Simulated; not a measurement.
Dispersion coefficients C6 (hartree bohr^6) between ground-configuration atoms and ions, from the Casimir-Polder integral (3/pi) of alpha_A(iw) alpha_B(iw). Method: scalar-relativistic Kohn-Sham, exchange-only LDA, spin-unpolarised, spherical densities, finite nucleus; Fermi nuclear charge, rms radius of each element as measured or else 0.836 A^(1/3) + 0.57 fm; computed with a radial shooting solver on a logarithmic mesh with Libxc functionals. Response by self-consistent Sternheimer equations with the Hartree and adiabatic exchange-only LDA kernel, the relativistic mass of each level held fixed and spin-orbit coupling left out. For heavy and open-shell atoms this level of theory can miss by tens of per cent.

\begin{tabular}{lrrrrrrrrr}
C6 & Sg & Mg & Si+ & Tc & Bk2+ & As+ & Ge+ & Mn & Xe3+ \\ \hline
Sg & 924.5 &  &  &  &  &  &  &  &  \\
Mg & 768.3 & 698.0 &  &  &  &  &  &  &  \\
Si+ & 311.4 & 252.2 & 106.9 &  &  &  &  &  &  \\
Tc & 895.1 & 768.9 & 299.0 & 877.5 &  &  &  &  &  \\
Bk2+ & 257.8 & 184.6 & 87.97 & 236.9 & 90.55 &  &  &  &  \\
As+ & 311.1 & 241.3 & 107.3 & 294.1 & 94.28 & 109.9 &  &  &  \\
Ge+ & 319.4 & 252.9 & 109.6 & 304.1 & 94.25 & 111.4 & 113.3 &  &  \\
Mn & 747.3 & 651.8 & 248.7 & 736.7 & 192.6 & 242.7 & 251.9 & 620.2 &  \\
Xe3+ & 208.2 & 148.4 & 72.03 & 191.2 & 71.79 & 76.80 & 76.69 & 155.4 & 57.69 \\
\end{tabular}

Static polarisabilities (bohr^3): Sg ([Rn] 5f14 6d4 7s2) 72.16, Mg ([Ne] 3s2) 77.40, Si+ ([Ne] 3s2 3p1) 19.98, Tc ([Kr] 4d5 5s2) 75.57, Bk2+ ([Rn] 5f9) 13.08, As+ ([Ar] 3d10 4s2 4p2) 17.80, Ge+ ([Ar] 3d10 4s2 4p1) 19.53, Mn ([Ar] 3d5 4s2) 65.50, Xe3+ ([Kr] 4d10 5s2 5p3) 9.612. The combination rule 2 Ca Cb / ((alpha_b/alpha_a) Ca + (alpha_a/alpha_b) Cb) gives 250.9 for Bk2+-Sg, against 257.8 from the integral.

Time and hardware: 9 timed runs behind this took 0.26 to 1.8 s of wall time each (median 0.6 s), on one thread (processor not recorded).
